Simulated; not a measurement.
Hs XI, configuration [Rn] 5f12 (the NIST ground configuration).

All-electron calculation, Dirac Kohn-Sham, LB94 model potential, spin-unpolarised, spherical densities, finite nucleus; open shells fill j = l - 1/2 first; Fermi nuclear charge, rms radius 5.97 fm (estimated from 0.836 A^(1/3) + 0.57 fm). Program: a radial shooting solver on a logarithmic mesh with Libxc functionals.

Energy parts (hartree):
| part | energy |
|---|---|
| kinetic | 58991.5085 |
| electron-nucleus | -116088.6320 |
| Hartree | 14909.7589 |
(The LB94 potential has no energy functional, so no total or exchange-correlation energy is given.)

Orbitals (lengths in bohr, moments of r in powers of bohr; r(max) is where P^2 peaks):
| orbital | occ. | eigenvalue (hartree) | r(max) | <r^2> | <r> | small-component weight |
|---|---|---|---|---|---|---|
| 1s1/2 | 2 | -6400.182 | 0.005803 | 0.0001597 | 0.01051 | 1.88e-01 |
| 2s1/2 | 2 | -1283.405 | 0.03710 | 0.002281 | 0.04311 | 4.60e-02 |
| 2p1/2 | 2 | -1249.450 | 0.02473 | 0.001489 | 0.03377 | 4.66e-02 |
| 2p3/2 | 4 | -922.5523 | 0.03607 | 0.002638 | 0.04647 | 3.61e-02 |
| 3s1/2 | 2 | -344.9692 | 0.1063 | 0.01498 | 0.1137 | 1.61e-02 |
| 3p1/2 | 2 | -328.2894 | 0.09693 | 0.01314 | 0.1054 | 1.62e-02 |
| 3p3/2 | 4 | -249.9911 | 0.1189 | 0.01909 | 0.1280 | 1.31e-02 |
| 3d3/2 | 4 | -223.4285 | 0.09022 | 0.01403 | 0.1093 | 1.30e-02 |
| 3d5/2 | 6 | -209.4390 | 0.09575 | 0.01556 | 0.1156 | 1.23e-02 |
| 4s1/2 | 2 | -100.8588 | 0.2355 | 0.06773 | 0.2446 | 6.18e-03 |
| 4p1/2 | 2 | -92.77951 | 0.2297 | 0.06591 | 0.2402 | 6.12e-03 |
| 4p3/2 | 4 | -70.88363 | 0.2705 | 0.09027 | 0.2819 | 4.91e-03 |
| 4d3/2 | 4 | -58.10373 | 0.2567 | 0.08628 | 0.2738 | 4.69e-03 |
| 4d5/2 | 6 | -54.42802 | 0.2674 | 0.09332 | 0.2851 | 4.44e-03 |
| 4f5/2 | 6 | -37.65578 | 0.2197 | 0.08100 | 0.2648 | 4.10e-03 |
| 4f7/2 | 8 | -36.58693 | 0.2243 | 0.08412 | 0.2701 | 3.99e-03 |
| 5s1/2 | 2 | -29.63033 | 0.4701 | 0.2642 | 0.4856 | 2.32e-03 |
| 5p1/2 | 2 | -26.09402 | 0.4754 | 0.2755 | 0.4948 | 2.22e-03 |
| 5p3/2 | 4 | -19.90858 | 0.5541 | 0.3767 | 0.5794 | 1.71e-03 |
| 5d3/2 | 4 | -14.69842 | 0.5762 | 0.4312 | 0.6169 | 1.49e-03 |
| 5d5/2 | 6 | -13.80313 | 0.5989 | 0.4675 | 0.6427 | 1.38e-03 |
| 6s1/2 | 2 | -9.72575 | 0.9368 | 1.081 | 0.9866 | 6.97e-04 |
| 6p1/2 | 2 | -8.45354 | 0.9841 | 1.219 | 1.047 | 6.21e-04 |
| 5f5/2 | 6 | -7.73356 | 0.6554 | 0.6608 | 0.7555 | 9.83e-04 |
| 5f7/2 | 6 | -7.55189 | 0.6681 | 0.6886 | 0.7714 | 9.47e-04 |
| 6p3/2 | 4 | -7.05982 | 1.157 | 1.662 | 1.224 | 4.66e-04 |
| 6d3/2 | 0 | -5.40455 | 1.322 | 2.224 | 1.415 | 3.53e-04 |
| 6d5/2 | 0 | -5.23434 | 1.372 | 2.376 | 1.463 | 3.33e-04 |
| 7s1/2 | 0 | -4.73083 | 1.823 | 3.760 | 1.846 | 2.53e-04 |

The highest occupied level is 6p3/2 at -192.11 eV. The density falls to 0.001 e/bohr^3 at r = 2.47 bohr. The electron density at the nucleus is 2.466e+07 e/bohr^3. For comparison, the ionisation energy in NIST's Atomic Spectra Database is 206 eV (theoretical). In exact Kohn-Sham theory the highest level is minus the ionisation energy, but local and semilocal functionals leave it too shallow, through self-interaction and a potential that decays too fast; potentials with the right tail come closer.

Beside tabulated values, note that spin-unpolarised runs miss the spin-polarisation part of the exchange energy of open shells.

Run time: the run behind this needed 0.15 s on one thread (processor not recorded).
